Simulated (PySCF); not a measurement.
Q: Give a GFN2-xTB geometry of `COCc1cn[n-]c1`. (Charge -1.)

A: 
Z-matrix in Å and degrees, rows numbered from 1:
```
C 
O   1  1.3977
C   2  1.4434  1  112.42
C   3  1.4850  2  115.35  1   -56.16
C   4  1.3991  3  129.27  2   -80.91
N   5  1.3304  4  110.73  3   179.74
N   6  1.3421  5  108.31  4    -0.18
C   7  1.3306  6  108.20  5    -0.08
H   1  1.0966  2  111.16  3    54.68
H   1  1.0912  2  107.10  3   174.67
H   1  1.1020  2  111.08  3   -66.00
H   3  1.0966  2  103.28  1  -178.02
H   3  1.1062  2  107.69  1    67.06
H   5  1.0815  4  128.14  3    -0.77
H   8  1.0835  4  128.22  3     1.13
```

The C–O distances run from 1.398 Å (C1–O2, drawn single) to 1.443 Å (O2–C3, drawn single), a spread of 0.045 Å. O2 (ether oxygen) is bent (angle 112.4°). The 5-membered ring C4–C5–N6–N7–C8 has internal angles of 102.0° to 110.7° (sum 540°, against 540° for a flat polygon); it is planar, 0.00 Å rms from its mean plane, widest ring torsion 0°. C4 (substituted aromatic carbon) is planar (angles 129.3°, 128.7° and 102.0°, sum 360.0°, 0.00 Å off the plane of its three neighbours).

Computed geometry: GFN2-xTB, gas phase.

Point group: C1 (no symmetry element, even within 0.4 Å). Stationary, but not proved a minimum. Torsions: C1–O2–C3–C4 -56°, O2–C3–C4–C5 -81°.

One conformer stands for the species.

Run time: the B3LYP/pcJ-1 indirect spin-spin coupling run behind this (15 atoms in its input) took 1.9 min (wall time) on one thread (processor not recorded).
